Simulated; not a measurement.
Reaction (formal exchange of groups at a Ge–C bond): `[CH3][Ge]([CH3])([CH3])[CH3]` + `C=N` → `[CH3][GeH]([CH3])[CH3]` + `C=NC`

Isolated molecules relaxed with PBE0-D4/def2-TZVP; ΔE leaves out vibrations. CCSD(T)/CBS is the MP2 limit (def2-TZVPP, def2-QZVPP) plus CCSD(T) − MP2 in def2-TZVPP, frozen cores. This one scheme is used for every species. Functionals use def2-TZVPP. B3LYP here is the variant with VWN-RPA as its local correlation; programs differ in this. HSE06 is defined as in plane-wave codes. For Ge outer-core shells are correlated without core-valence functions, which leaves a few kJ/mol of doubt a bond. Scalar relativity is left out up to krypton.

`[CH3][Ge]([CH3])([CH3])[CH3]`:

Cartesian coordinates in Å:
```
C -1.107 0.506 -1.535
Ge 0.000 0.000 0.000
C 1.831 -0.348 -0.602
C -0.733 -1.616 0.829
C 0.009 1.458 1.307
H -0.716 1.407 -2.011
H -1.124 -0.294 -2.278
H -2.134 0.702 -1.221
H 2.466 -0.631 0.240
H 2.259 0.541 -1.070
H 1.849 -1.160 -1.332
H -0.128 -1.917 1.687
H -0.750 -2.442 0.116
H -1.754 -1.442 1.175
H -1.004 1.669 1.657
H 0.622 1.197 2.172
H 0.414 2.370 0.864
```

`C=N`:

```xyz
5

C    -0.020    0.105    0.375
N     0.608   -0.277   -0.648
H    -1.099    0.295    0.414
H     0.532    0.265    1.303
H    -0.022   -0.388   -1.444
```

`[CH3][GeH]([CH3])[CH3]`:

Z-matrix (Å, degrees):
```
C
Ge 1 1.956
H 1 1.091 2 110.7
H 1 1.091 2 110.7 3 120.2
H 1 1.092 2 110.2 3 -119.9
C 2 1.956 1 109.9 3 -179.7
C 2 1.956 1 109.9 3 59.3
H 2 1.548 1 109.1 3 -60.2
H 6 1.091 2 110.7 1 179.7
H 6 1.092 2 110.2 1 -60.4
H 6 1.091 2 110.7 1 59.5
H 7 1.091 2 110.7 1 -59.5
H 7 1.092 2 110.2 1 60.4
H 7 1.091 2 110.7 1 -179.7
```

`C=NC`:

Z-matrix (Å, degrees):
```
C
N 1 1.439
H 1 1.093 2 109.0
H 1 1.093 2 109.1 3 116.1
H 1 1.100 2 113.7 3 -121.9
C 2 1.257 1 117.9 3 121.5
H 6 1.090 2 119.4 1 -179.9
H 6 1.100 2 123.2 1 0.1
```

```tsv
level	ΔE (kJ/mol)	difference from CCSD(T)/CBS
LDA (SPW92)	30.1	-18.7
PBE-D4	40.0	-8.8
revPBE-D4	40.5	-8.3
BLYP-D4	40.2	-8.6
r2SCAN-D4	42.8	-6.0
B97M-V	38.3	-10.5
PBE0-D4	42.5	-6.3
B3LYP-D4	41.7	-7.1
r2SCANh-D4	43.4	-5.4
r2SCAN0-D4	44.1	-4.7
HSE06-D4	42.3	-6.5
BHLYP-D4	43.2	-5.6
CAM-B3LYP-D4	40.4	-8.4
ωB97X-V	43.3	-5.5
B2PLYP	42.7	-6.1
PBE-QIDH	45.6	-3.2
PBE	36.8	-12.0
revPBE	38.3	-10.5
BLYP	34.9	-13.9
r2SCAN	41.5	-7.3
B3LYP	36.8	-12.0
r2SCANh	42.1	-6.7
r2SCAN0	42.7	-6.1
HSE06	39.3	-9.5
BHLYP	38.2	-10.6
CAM-B3LYP	37.0	-11.8
LC-ωPBE	42.5	-6.3
RPA@PBE/def2-TZVPP	49.7	0.9
HF/def2-SVP	29.8	-19.0
MP2/def2-SVP	37.5	-11.3
CCSD/def2-SVP	33.8	-15.0
HF/def2-TZVPP	37.9	-10.9
MP2/def2-TZVPP	53.2	4.4
CCSD/def2-TZVPP	49.6	0.8
CCSD(T)/def2-TZVPP	50.3	1.5
HF/def2-QZVPP	36.9	-11.9
SCS-MP2/def2-QZVPP	48.0	-0.8
HF/CBS(def2)	36.8	-12.0
MP2/CBS(def2)	51.7	2.9
CCSD/CBS(def2)	48.2	-0.6
CCSD(T)/CBS	48.8	0
```

Largest T1 diagnostic among the species: 0.012.

The D4 term adds +4.9 kJ/mol with B3LYP and +3.1 kJ/mol with PBE0; it sums over pairs of atoms, weighted by their polarisabilities, and B3LYP, whose exchange is more repulsive, gets the larger term. Leaving LDA and LC-ωPBE aside and taking each functional with its dispersion term where it has one, the values, not all of them listed here, spread over 8.4 kJ/mol, from B97M-V to ωB97M-V. LDA lies −6.7 kJ/mol from PBE without D4. From BLYP to BHLYP (50 % exact exchange), in def2-TZVPP and without D4, ΔE moves by +3.3 kJ/mol.

CCSD(T)/CBS has its own doubt, a few kJ/mol and more with outer-core shells, so smaller differences from it don't rank the levels.

Wall-clock times of runs on species here (5 to 17 atoms): revPBE-D4/def2-TZVPP single point (4 runs), 1.1 to 2.8 s each on 2 to 4 threads, plus one NVIDIA H100 GPU for one of the runs; PBE0-D4/def2-TZVPP single point (4 runs), 0.8 to 2.9 s each on 2 to 4 threads, plus one NVIDIA H100 GPU for one of the runs; r2SCAN-D4/def2-TZVPP single point (4 runs), 2.2 to 3.7 s each on 2 to 4 threads, plus one NVIDIA H100 GPU for one of the runs; r2SCANh-D4/def2-TZVPP single point (4 runs), 2 to 5.5 s each on 2 to 4 threads, plus one NVIDIA H100 GPU for one of the runs; PBE0-D4/def2-TZVP relaxation (4 runs), 8.5 to 23 s each on 2 to 4 threads, plus one NVIDIA H100 GPU for one of the runs; PBE0-D4/def2-TZVP vibrational analysis (3 runs), 11 s to 2.5 min each on 2 to 4 threads. They ran on AMD EPYC 7R13 or Intel Xeon Platinum 8488C (where recorded). Some hosts and some GPUs were shared, so the times are rough. The program was a development build.
